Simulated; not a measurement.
Species: Th. Configuration: [Rn] 6d2 7s2. Method: Dirac Kohn-Sham, PBE, spin-unpolarised, spherical densities, finite nucleus; open shells fill j = l - 1/2 first; Fermi nuclear charge, rms radius 5.7848 fm; computed with a radial shooting solver on a logarithmic mesh with Libxc functionals.

Normalised radial functions P(r) = r R(r) (large component), r in bohr:

```
   r/bohr * 5d3/2, o 5d5/2, + 6d5/2 (the largest magnitude, 1.17, reaches the edge; | marks zero, & curves that meet)
 0.000662                             &
 0.000919                             &
 0.001276                             &
 0.001771                             &
 0.002458                             &
 0.003413                             &
 0.004738                             &
  0.00663                             &
 0.009203                             &
  0.01278                             &
  0.01774                             +&
  0.02462                             + &
  0.03418                             |+ o*
  0.04744                             | +   o*
  0.06639                             | +      o*
  0.09216                             |  +       &
   0.1279                             | +   *o
   0.1776                         *o +|
   0.2465               &         +   |
   0.3422                o*        +  |
   0.4751                             |+  o*
   0.6648                             |     +                o*
   0.9229                             |    +                     &
    1.281                          +  |               *o
    1.779                  +          |     &
    2.469               +             |&
    3.427                 +           &
    4.758                     +       &
    6.658                          +  &
    9.242                            +&
    12.83                             &
    17.81                             &
```

5d3/2: eigenvalue -94.204 eV, 2 radial nodes at r = 0.158, 0.436 bohr, <r> = 0.914 bohr, 90 % of the charge inside 1.33 bohr. 5d5/2: eigenvalue -87.372 eV, 2 radial nodes at r = 0.163, 0.449 bohr, <r> = 0.942 bohr, 90 % of the charge inside 1.37 bohr. 6d5/2 (empty): eigenvalue -2.753 eV, 3 radial nodes at r = 0.162, 0.436, 1.14 bohr, <r> = 3.26 bohr, 90 % of the charge inside 5.09 bohr.

Time and hardware: the run behind this took 0.18 s (wall time) on one thread (processor not recorded).
